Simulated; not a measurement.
Task: These are the eigenvalues of the occupied orbitals of an atom or ion with whole-number occupations (hartree). Method: scalar-relativistic Kohn-Sham, exchange-only B88, spin-polarised, spherical densities, finite nucleus; Fermi nuclear charge, rms radius of each element as measured or else 0.836 A^(1/3) + 0.57 fm; computed with a radial shooting solver on a logarithmic mesh with Libxc functionals.

| orbital | eigenvalue |
|---|---|
| 1s up | -6401.191 |
| 1s down | -6401.188 |
| 2s up | -1281.355 |
| 2s down | -1281.348 |
| 2p up | -987.7667 |
| 2p down | -987.7594 |
| 3s up | -340.9427 |
| 3s down | -340.9391 |
| 3p up | -262.1507 |
| 3p down | -262.1470 |
| 3d up | -210.4599 |
| 3d down | -210.4544 |
| 4s up | -96.37350 |
| 4s down | -96.36605 |
| 4p up | -70.83376 |
| 4p down | -70.82657 |
| 4d up | -51.14514 |
| 4d down | -51.13694 |
| 4f up | -32.30166 |
| 4f down | -32.29394 |
| 5s up | -25.17963 |
| 5s down | -25.16273 |
| 5p up | -16.77770 |
| 5p down | -16.76244 |
| 5d up | -9.75016 |
| 5d down | -9.73220 |
| 6s up | -5.58138 |
| 6s down | -5.49516 |
| 6p up | -3.44317 |
| 5f up | -3.30868 |
| 6p down | -3.30013 |
| 5f down | -3.26695 |
| 6d up | -1.75804 |
| 7s up | -1.65816 |

Which element is it, and in what charge state? The configuration may be excited. Open shells, if any, are filled with parallel spins first.

Result: Z = 108, hassium, charge +4: Hs4+ in [Hg] 5f14 6p5 6d4 7s1. The list shows which subshells hold electrons but not how many an open one holds; the 1s level, -6401.2 hartree, gives Z - s = 113.1 by -(Z - s)^2/2, which with screening and relativity narrows Z to a few neighbours, and the depths of the outer levels then fix element, charge and occupations together.

Timing: the run behind this took 0.46 s of wall time on one thread of Arm Neoverse N1. The host was shared with other jobs, which can slow a run.
